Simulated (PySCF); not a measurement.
Predicted microwave data (PBE0/pcSseg-1 in PySCF (dipole) on a GFN2-xTB geometry, gas phase) for one isomer of C4H9F3Si2:

- Rotational constants: A = 1173, B = 957.3, C = 607.1 MHz
- Dipole components: |μa| = 0.25 D, |μb| = 3.20 D, |μc| = 0.12 D
- Inertial defect: -126.42 u·Å²
- κ: 0.24

**Question.** Which candidate fits, each taken in the one conformer that was computed?
A. `[F:1][C:2]([F:3])([F:4])[CH:5]1[CH2:6][SiH2:7][SiH2:8][CH2:9]1` with C2–C5–C6–Si7 -76°, C5–C6–Si7–Si8 -24°, C6–Si7–Si8–C9 0°, Si7–Si8–C9–C5 24°
B. `[F:1][C:2]([F:3])([F:4])[SiH2:5][SiH2:6][CH:7]1[CH2:8][CH2:9]1` with C2–Si5–Si6–C7 180°, Si5–Si6–C7–C8 -86°
C. `[CH2:1]=[CH:2][Si@H:3]([CH2:4][SiH3:5])[C:6]([F:7])([F:8])[F:9]` with C1–C2–Si3–C4 -29°, C2–Si3–C4–Si5 -171°
D. `[F:1][C:2]([F:3])([F:4])[Si@H:5]1[CH2:6][CH2:7][CH2:8][SiH2:9]1` with C2–Si5–C6–C7 145°, Si5–C6–C7–C8 -53°, C6–C7–C8–Si9 53°, C7–C8–Si9–Si5 -26°
E. `[CH3:1][Si@H:2]1[CH2:3][Si@@H:4]([C:5]([F:6])([F:7])[F:8])[CH2:9]1` with C1–Si2–C3–Si4 108°, Si2–C3–Si4–C5 -102°, C3–Si4–C9–Si2 -7°, C1–Si2–C9–Si4 -108°
F. `[F:1][C:2]([F:3])=[C:4]([F:5])[C@@H:6]([SiH3:7])[CH2:8][SiH3:9]` with C2–C4–C6–Si7 118°, C4–C6–C8–Si9 172°

**Answer.** C. It is C=C[Si@H](C[SiH3])C(F)(F)F, an asymmetric top, point group C1. The candidates at the same level (rigid rotor, commonest isotopes):

```csv
SMILES,A (MHz),B (MHz),C (MHz),μa (D),μb (D),μc (D),Δ (u·Å²),point group,rotor
C[Si@H]1C[Si@@H](C(F)(F)F)C1,1918,760.6,703.0,2.52,1.08,0.00,-209.05,Cs,near-prolate asymmetric top
FC(F)=C(F)[C@@H]([SiH3])C[SiH3],1628,601.4,542.7,1.57,0.15,0.45,-219.46,C1,asymmetric top
FC(F)(F)C1C[SiH2][SiH2]C1,1800,957.9,820.1,1.21,0.00,1.81,-192.16,Cs,asymmetric top
FC(F)(F)[Si@H]1CCC[SiH2]1,1963,750.0,653.6,3.06,0.50,0.51,-158.01,C1,asymmetric top
C=C[Si@H](C[SiH3])C(F)(F)F,1173,957.3,607.1,0.25,3.20,0.12,-126.42,C1,asymmetric top
FC(F)(F)[SiH2][SiH2]C1CC1,2981,463.7,448.7,3.52,1.05,0.50,-133.00,C1,near-prolate asymmetric top
```

`FC(F)=C(F)[C@@H]([SiH3])C[SiH3]` has A 39 % too high; `FC(F)(F)[Si@H]1CCC[SiH2]1` has A 67 % too high; `C[Si@H]1C[Si@@H](C(F)(F)F)C1` has A 64 % too high; `FC(F)(F)C1C[SiH2][SiH2]C1` has A 53 % too high; `FC(F)(F)[SiH2][SiH2]C1CC1` has A 154 % too high. No structure here is proved a minimum.

Cost: 6 timed runs behind this (PBE0/pcSseg-1 NMR shielding; inputs of 18 atoms) needed 36 s to 2.5 min of wall time each (median 2.1 min), on one thread of Intel Xeon Platinum 8488C or Intel Xeon at 2.5 GHz. The hosts were shared, so the times are rough.
